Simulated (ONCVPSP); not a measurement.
## No (Z = 102): ONCV pseudisation with PW91, scalar-relativistic reference atom.

Input for ONCVPSP 4.0.1:

```
# ATOM AND REFERENCE CONFIGURATION
# atsym  z   nc   nv     iexc    psfile
  No 102.00   13    4  -109134      upf
#
#   n    l    f
    1    0    2.00
    2    0    2.00
    2    1    6.00
    3    0    2.00
    3    1    6.00
    3    2   10.00
    4    0    2.00
    4    1    6.00
    4    2   10.00
    4    3   14.00
    5    0    2.00
    5    1    6.00
    5    2   10.00
    5    3   14.00
    6    0    2.00
    6    1    6.00
    7    0    2.00
#
# PSEUDOPOTENTIAL AND OPTIMIZATION
# lmax
    3
#
#   l,   rc,      ep,       ncon, nbas, qcut
    0    2.05    0.00    4    7    6.40
    1    1.80    0.00    4    8    7.40
    2    2.10    0.10    4    8    4.00
    3    1.10    0.00    4    8   18.50
#
# LOCAL POTENTIAL
# lloc, lpopt,  rc(5),   dvloc0
    4    5    0.75    3.00
#
# VANDERBILT-KLEINMAN-BYLANDER PROJECTORs
# l, nproj, debl
    0    2    3.80
    1    2    3.50
    2    2    0.50
    3    2    0.60
#
# MODEL CORE CHARGE
# icmod, fcfact, rcfact
    2    0.45    0.90
#
# LOG DERIVATIVE ANALYSIS
# epsh1, epsh2, depsh
   -4.00    5.00    0.02
#
# OUTPUT GRID
# rlmax, drl
    6.00    0.01
#
# TEST CONFIGURATIONS
# ncnf
    4
# nvcnf
#   n    l    f
    4
    5    3   14.00
    6    0    2.00
    6    1    6.00
    7    0    1.00
#
    4
    5    3   14.00
    6    0    2.00
    6    1    6.00
    7    0    0.00
#
    4
    5    3   13.00
    6    0    2.00
    6    1    6.00
    7    0    0.00
#
    5
    5    3   14.00
    6    0    2.00
    6    1    6.00
    7    0    1.00
    7    1    1.00
#
```

Command:

```bash
oncvpsp.x < No.dat > No.out
```

Resulting log (shortened: citation, most of the input echo, consistency checks and plot data are left out):

```
ONCVPSP  (Optimized Norm-Conservinng Vanderbilt PSeudopotential)
scalar-relativistic version 4.0.1

#   n    l    f        energy (Ha)
    1    0    2.00    -5.5302268E+03
    2    0    2.00    -1.0773798E+03
    2    1    6.00    -8.5463006E+02
    3    0    2.00    -2.8048389E+02
    3    1    6.00    -2.2016254E+02
    3    2   10.00    -1.7666631E+02
    4    0    2.00    -7.5450955E+01
    4    1    6.00    -5.5875589E+01
    4    2   10.00    -3.9298550E+01
    4    3   14.00    -2.2750231E+01
    5    0    2.00    -1.7418993E+01
    5    1    6.00    -1.1113648E+01
    5    2   10.00    -5.3859163E+00
    5    3   14.00    -2.1406292E-01
    6    0    2.00    -2.3546536E+00
    6    1    6.00    -9.4311834E-01
    7    0    2.00    -1.5340582E-01

Reference configufation results
  iterations    39
  all-electron total energy (Ha)   -3.65951278D+04

Begin loop to  construct optimized pseudo wave functions
and semi-local pseudopoentials for all angular momenta

Calculating optimized projector #   1

 for l=   0

    Fraction of norm inside rc  0.970513
    Optimizing pswf for qcut=   6.41 a_B^-1,  ecut=  20.52 Ha
    Residual kinetic energy error=  9.28D-07 Ha

    Energy error per electron        Cutoff
         Ha          eV             Ha
         0.01000     0.27211       10.19
         0.00100     0.02721       13.75
         0.00010     0.00272       16.29
         0.00001     0.00027       18.64

Calculating optimized projector #   2

 for l=   0

    Fraction of norm inside rc  0.066779
    Optimizing pswf for qcut=   6.41 a_B^-1,  ecut=  20.52 Ha
    Residual kinetic energy error=  1.76D-06 Ha

    Energy error per electron        Cutoff
         Ha          eV             Ha
         0.01000     0.27211        7.22
         0.00100     0.02721       12.76
         0.00010     0.00272       16.02
         0.00001     0.00027       18.84

   Wellstate for l =  1  n =  8
     eigenvalue =   2.5569
     asymptotic potential =   3.0569
     half-point radius =  3.2913

Calculating optimized projector #   1

 for l=   1

    Fraction of norm inside rc  0.716784
    Optimizing pswf for qcut=   7.40 a_B^-1,  ecut=  27.40 Ha
    Residual kinetic energy error=  2.71D-06 Ha

    Energy error per electron        Cutoff
         Ha          eV             Ha
         0.01000     0.27211       14.48
         0.00100     0.02721       19.35
         0.00010     0.00272       22.85
         0.00001     0.00027       25.88

Calculating optimized projector #   2

 for l=   1

    Fraction of norm inside rc  0.096940
    Optimizing pswf for qcut=   7.40 a_B^-1,  ecut=  27.40 Ha
    Residual kinetic energy error=  1.59D-05 Ha

    Energy error per electron        Cutoff
         Ha          eV             Ha
         0.01000     0.27211       15.59
         0.00100     0.02721       21.27
         0.00010     0.00272       24.81
         0.00001     0.00027       29.75

WARNING wellstate: moderately localized bound state found for n= 6 l=  2
WARNING scattering state with energy  0.05000000
WARNING will be used for the first projector

   Wellstate for l =  2  n =  6
     eigenvalue =   0.0500
     asymptotic potential =   0.5500
     half-point radius =  5.1873

   Wellstate for l =  2  n =  7
     eigenvalue =   0.5500
     asymptotic potential =   1.0500
     half-point radius =  5.5984

Calculating optimized projector #   1

 for l=   2

    Fraction of norm inside rc  0.315806
    Optimizing pswf for qcut=   4.00 a_B^-1,  ecut=   8.02 Ha
    Residual kinetic energy error=  1.47D-04 Ha

    Energy error per electron        Cutoff
         Ha          eV             Ha
         0.01000     0.27211        4.84
         0.00100     0.02721        6.66
         0.00010     0.00272        8.61
         0.00001     0.00027       16.04

Calculating optimized projector #   2

 for l=   2

    Fraction of norm inside rc  0.197231
    Optimizing pswf for qcut=   4.00 a_B^-1,  ecut=   8.02 Ha
    Residual kinetic energy error=  2.02D-04 Ha

    Energy error per electron        Cutoff
         Ha          eV             Ha
         0.01000     0.27211        5.04
         0.00100     0.02721        6.86
         0.00010     0.00272        9.03
         0.00001     0.00027       17.69

   Wellstate for l =  3  n =  6
     eigenvalue =   0.3859
     asymptotic potential =   0.8859
     half-point radius =  7.6689

Calculating optimized projector #   1

 for l=   3

    Fraction of norm inside rc  0.631542
    Optimizing pswf for qcut=  18.51 a_B^-1,  ecut= 171.31 Ha
    Residual kinetic energy error=  2.10D-07 Ha

    Energy error per electron        Cutoff
         Ha          eV             Ha
         0.01000     0.27211       85.29
         0.00100     0.02721      105.92
         0.00010     0.00272      122.44
         0.00001     0.00027      136.80

Calculating optimized projector #   2

 for l=   3

    Fraction of norm inside rc  0.012292
    Optimizing pswf for qcut=  18.51 a_B^-1,  ecut= 171.31 Ha
    Residual kinetic energy error=  2.49D-10 Ha

    Energy error per electron        Cutoff
         Ha          eV             Ha
         0.01000     0.27211       46.27
         0.00100     0.02721       71.76
         0.00010     0.00272       94.17
         0.00001     0.00027      113.55

Construct Vanderbilt / Kleinmman-Bylander projectors

B matrix Hermiticity error, ll=   0
   1   2    2.6653E-04

  Orthonormal projector coefficients  2.7785E+01  1.9961E+00

B matrix Hermiticity error, ll=   1
   1   2   -5.2012E-04

  Orthonormal projector coefficients  2.0143E+01  1.5392E+00

B matrix Hermiticity error, ll=   2
   1   2    3.3149E-05

  Orthonormal projector coefficients  9.9423E+00  4.7310E-01

B matrix Hermiticity error, ll=   3
   1   2    5.5878E-05

  Orthonormal projector coefficients  3.5733E+00  2.6185E-01

Model core correction analysis
  based on d2Exc/dn_idn_j

d2excae - all-electron derivatives

   -1.531291D-02   -1.402083D-02   -9.937848D-03   -1.578956D-03
   -1.402073D-02   -2.093311D-02   -1.609390D-02   -1.102194D-03
   -9.937721D-03   -1.609384D-02   -1.907160D-02   -3.484071D-03
   -1.578616D-03   -1.102032D-03   -3.483119D-03   -2.717975D-02

d2excps - pseudofunction derivatives with no core correction

   -2.565783D-02   -2.128394D-02   -1.238759D-02   -2.034500D-03
   -2.128392D-02   -2.149557D-02   -1.625536D-02   -1.223358D-03
   -1.238748D-02   -1.625525D-02   -1.994816D-02   -3.509381D-03
   -2.034172D-03   -1.222885D-03   -3.508427D-03   -2.719295D-02

rms 2nd derivative error    3.759232E-03

amplitude prefactor, scale prefactor
    8.5446    1.2285

d2excps - pseudofunction derivatives with core correction

   -1.670334D-02   -1.538575D-02   -1.104127D-02   -1.634371D-03
   -1.538571D-02   -1.733004D-02   -1.506334D-02   -9.560706D-04
   -1.104114D-02   -1.506323D-02   -1.937404D-02   -3.447204D-03
   -1.634030D-03   -9.559044D-04   -3.446250D-03   -2.717388D-02

rms 2nd derivative error    1.207889E-03

Pseudoatom total energy -205.897115

Diagnostic tests using Vanderbilt-Kleinman-Bylander pseudopotentials
  1 or more projectors used as specified by nproj input data

   l    rcore       rmatch      e in        delta e   norm test  slope test

   0   2.0530528   2.1153879  -2.3546536   0.0000018   1.0002139   1.0002004
   0   2.0530528   2.1153879  -0.1534058   0.0000016   1.0000295   1.0000243

   1   1.8106834   1.8656597  -0.9431183  -0.0000048   1.0001189   1.0001331
   1   1.8106834   1.8656597   2.5568817   0.0000679   1.0004226   1.0004226

   2   2.1027713   2.1666160   0.0500000   0.0000039   1.0001080   1.0001081
   2   2.1027713   2.1666160   0.5500000   0.0000046   1.0001473   1.0001473

   3   1.1020724   1.1355337  -0.2140629   0.0001413   1.0003189   1.0003923
   3   1.1020724   1.1355337   0.3859371   0.0001934   1.0005333   1.0005333

 Testing for bound ghosts
   n   l    E NL Schr. Eq   E Basis Diag.   E Cutoff

       0                      -27.250886     45.34  WARNING - GHOST(-)
   1   0       -2.354652       -2.354567     45.34
   2   0       -0.153404       -0.122337     45.34

       1                      -15.061031     92.36  WARNING - GHOST(-)
   2   1       -0.943123       -0.943000     92.36

       2                       -4.183154     77.60  WARNING - GHOST(-)
   3   2       -0.010945        0.023891     77.60

   4   3       -0.213922       -0.205218    319.88

 Testing for highly-localized positive-energy ghosts
       l    <radius>/rc     E Basis Diag.   E Cutoff

       0        0.541849        3.447872     45.34  WARNING - GHOST(+)

Test configuration 0

   n   l     f        eae           eps        diff
   1   0  2.0000-5530.22679225
   2   0  2.0000-1077.37980733
   2   1  6.0000 -854.63005753
   3   0  2.0000 -280.48389466
   3   1  6.0000 -220.16253795
   3   2 10.0000 -176.66631439
   4   0  2.0000  -75.45095542
   4   1  6.0000  -55.87558949
   4   2 10.0000  -39.29855029
   4   3 14.0000  -22.75023095
   5   0  2.0000  -17.41899256
   5   1  6.0000  -11.11364798
   5   2 10.0000   -5.38591633
   5   3 14.0000   -0.21406292   -0.21392165    1.41D-04
   6   0  2.0000   -2.35465363   -2.35465185    1.78D-06
   6   1  6.0000   -0.94311834   -0.94312315   -4.81D-06
   7   0  2.0000   -0.15340582   -0.15340424    1.59D-06

    Total energies and differences
      AE_ref= -3.65951278D+04  AE_tst= -3.65951278D+04  dif=  0.00D+00
      PS_ref= -2.05897115D+02  PS_tst= -2.05897115D+02  dif=  1.25D-12
      PSP excitation error= -1.25D-12

Test configuration 1

   n   l     f        eae           eps        diff
   1   0  2.0000-5530.48587593
   2   0  2.0000-1077.63800269
   2   1  6.0000 -854.88824946
   3   0  2.0000 -280.74132816
   3   1  6.0000 -220.41996181
   3   2 10.0000 -176.92375409
   4   0  2.0000  -75.70849683
   4   1  6.0000  -56.13314985
   4   2 10.0000  -39.55610301
   4   3 14.0000  -23.00770299
   5   0  2.0000  -17.67664813
   5   1  6.0000  -11.37150326
   5   2 10.0000   -5.64410122
   5   3 14.0000   -0.47278796   -0.47277948    8.48D-06
   6   0  2.0000   -2.61493531   -2.61471046    2.25D-04
   6   1  6.0000   -1.20259086   -1.20250488    8.60D-05
   7   0  1.0000   -0.36091028   -0.36089046    1.98D-05

    Total energies and differences
      AE_ref= -3.65951278D+04  AE_tst= -3.65948733D+04  dif=  2.55D-01
      PS_ref= -2.05897115D+02  PS_tst= -2.05642348D+02  dif=  2.55D-01
      PSP excitation error= -1.87D-04

Test configuration 2

   n   l     f        eae           eps        diff
   1   0  2.0000-5530.78654139
   2   0  2.0000-1077.93719525
   2   1  6.0000 -855.18743104
   3   0  2.0000 -281.03929218
   3   1  6.0000 -220.71790887
   3   2 10.0000 -177.22172639
   4   0  2.0000  -76.00662515
   4   1  6.0000  -56.43130409
   4   2 10.0000  -39.85424275
   4   3 14.0000  -23.30571467
   5   0  2.0000  -17.97491532
   5   1  6.0000  -11.67005814
   5   2 10.0000   -5.94311228
   5   3 14.0000   -0.77205793   -0.77232479   -2.67D-04
   6   0  2.0000   -2.91641625   -2.91590775    5.08D-04
   6   1  6.0000   -1.50113145   -1.50084914    2.82D-04

    Total energies and differences
      AE_ref= -3.65951278D+04  AE_tst= -3.65943958D+04  dif=  7.32D-01
      PS_ref= -2.05897115D+02  PS_tst= -2.05164540D+02  dif=  7.33D-01
      PSP excitation error= -4.93D-04

Test configuration 3

   n   l     f        eae           eps        diff
   1   0  2.0000-5531.39861909
   2   0  2.0000-1078.55843220
   2   1  6.0000 -855.80841315
   3   0  2.0000 -281.67001210
   3   1  6.0000 -221.34869853
   3   2 10.0000 -177.85229594
   4   0  2.0000  -76.63607170
   4   1  6.0000  -57.06036907
   4   2 10.0000  -40.48332128
   4   3 14.0000  -23.93582832
   5   0  2.0000  -18.60157118
   5   1  6.0000  -12.29284762
   5   2 10.0000   -6.55845786
   5   3 13.0000   -1.35091868   -1.35321919   -2.30D-03
   6   0  2.0000   -3.47457377   -3.48114197   -6.57D-03
   6   1  6.0000   -2.01074172   -2.00928357    1.46D-03

    Total energies and differences
      AE_ref= -3.65951278D+04  AE_tst= -3.65933377D+04  dif=  1.79D+00
      PS_ref= -2.05897115D+02  PS_tst= -2.04107158D+02  dif=  1.79D+00
      PSP excitation error=  1.93D-04

Test configuration 4

   n   l     f        eae           eps        diff
   1   0  2.0000-5530.30338021
   2   0  2.0000-1077.45580119
   2   1  6.0000 -854.70603168
   3   0  2.0000 -280.55941521
   3   1  6.0000 -220.23805106
   3   2 10.0000 -176.74183929
   4   0  2.0000  -75.52660254
   4   1  6.0000  -55.95125237
   4   2 10.0000  -39.37420925
   4   3 14.0000  -22.82583277
   5   0  2.0000  -17.49478149
   5   1  6.0000  -11.18958611
   5   2 10.0000   -5.46210210
   5   3 14.0000   -0.29074094   -0.29080421   -6.33D-05
   6   0  2.0000   -2.43271906   -2.43254633    1.73D-04
   6   1  6.0000   -1.02042603   -1.02024379    1.82D-04
   7   0  1.0000   -0.19934199   -0.19932713    1.49D-05
   7   1  1.0000   -0.06094043   -0.06094024    1.84D-07

    Total energies and differences
      AE_ref= -3.65951278D+04  AE_tst= -3.65949968D+04  dif=  1.31D-01
      PS_ref= -2.05897115D+02  PS_tst= -2.05765960D+02  dif=  1.31D-01
      PSP excitation error= -1.01D-04
```

Note: ghosts flagged at negative energy: s at -741.5 eV, p at -409.8 eV, d at -113.8 eV; GHOST(+) flagged for s at 93.8 eV. A true bound ghost makes a file unfit for plane-wave use.

The run took about 9.3 s on one core of a shared server CPU.
